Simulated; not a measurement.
Reactions of CH5ClFGaSi (`F[CH]([GaH2])[SiH2]Cl`).

Isolated molecules relaxed with PBE0-D4/def2-TZVP; ΔE leaves out vibrations. CCSD(T)/CBS adds triple-zeta CCSD(T) − MP2 to the extrapolated MP2 energy (def2 sets, frozen cores). This one scheme is used for every species. Double bonds are as drawn, so ΔE can hold a change between cis and trans. DFT in def2-TZVPP. B3LYP here is the variant with VWN-RPA as its local correlation; programs differ in this. def2 core potentials past Kr. For Ga, I outer-core shells are correlated without core-valence functions, which leaves a few kJ/mol of doubt a bond. Scalar relativity is left out up to krypton. One conformer a species, not always the lowest.

| reaction | B3LYP-D4 (kJ/mol) | PBE0-D4 (kJ/mol) | MP2/CBS(def2) (kJ/mol) |
| --- | --- | --- | --- |
| `F[CH]([GaH2])[SiH2]Cl` + `[NH2][Al]([OH])[F]` → `[NH2][Al]([OH])[SiH2]Cl` + `F[CH](F)[GaH2]` | 227 | 215 | 259 |
| `F[CH]([GaH2])[SiH2]Cl` + `C=[CH][AlH][F]` → `C=[CH][AlH][SiH2]Cl` + `F[CH](F)[GaH2]` | 243 | 230 | 274 |
| `F[CH]([GaH2])[SiH2]Cl` + `CBCN` → `CB[CH2][GaH2]` + `NC(F)[SiH2]Cl` | -88 | -90 | -94 |
| `F[CH]([GaH2])[SiH2]Cl` + `IC1CO1` → `[GaH2][CH]1CO1` + `FC(I)[SiH2]Cl` | 7 | 8 | 1 |
| `F[CH]([GaH2])[SiH2]Cl` + `C=O` → `O=CC(F)[SiH2]Cl` + `[GaH3]` | -8 | -11 | 0 |
| `F[CH]([GaH2])[SiH2]Cl` + `O=C/C(F)=C/F` → `F/C=[C](/F)[GaH2]` + `O=CC(F)[SiH2]Cl` | -4 | -2 | -6 |
| `F[CH]([GaH2])[SiH2]Cl` + `[SiH3]BOC[SiH3]` → `[SiH3]CO[SiH2]Cl` + `F[CH]([GaH2])B[SiH3]` | -27 | -39 | -46 |

Task: Give the CCSD(T)/CBS values in the same order. (Best estimate.)

Result: The calculation gave: 242, 256, -89, 3, -1, -8, -36 kJ/mol.

Largest T1 diagnostic: 0.015, for `C=O`.

Wall times of runs on species here (4 to 14 atoms): PBE0-D4/def2-TZVPP single point (20 runs), 0.35 to 5.5 s each; B3LYP-D4/def2-TZVPP single point (20 runs), 0.5 to 8.5 s each; PBE0-D4/def2-TZVP relaxation (20 runs), 2.3 s to 3.7 min each; PBE0-D4/def2-TZVP vibrational analysis (12 runs), 4 s to 4 min each; CCSD(T)/def2-TZVPP single point (20 runs), 1 s to 18 min each. They ran on 2 to 4 threads of various AMD EPYC and Arm Neoverse processors (where recorded). Some hosts were shared, and the program was a development build.
